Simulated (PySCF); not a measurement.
Calculation: TPSSh-D3(BJ)/def2-TZVP // PBE-D3(BJ)/def2-SVP (PySCF 2.14.0). Gas-phase values, no solvent. 

Reference species: [Ti(CH3)4] (neutral, multiplicity 1).

```json
{
  "HOMO–LUMO gap": "4.79 eV",
  "coordination_number": "4",
  "charge on the central atom (Mulliken)": "1.19 e"
}
```

Changed species: [Ti(CH3)(H)3] (3 of 4 CH3 replaced by H; the reference has 0 of 4 CH3 replaced by H).

What does the change do to the HOMO–LUMO gap, coordination number and charge on the central atom (Mulliken)?

the HOMO–LUMO gap decreases by 0.20 eV, to 4.59 eV; the coordination number hardly moves; the charge on the central atom (Mulliken) drops by 0.47 e, to 0.72 e.
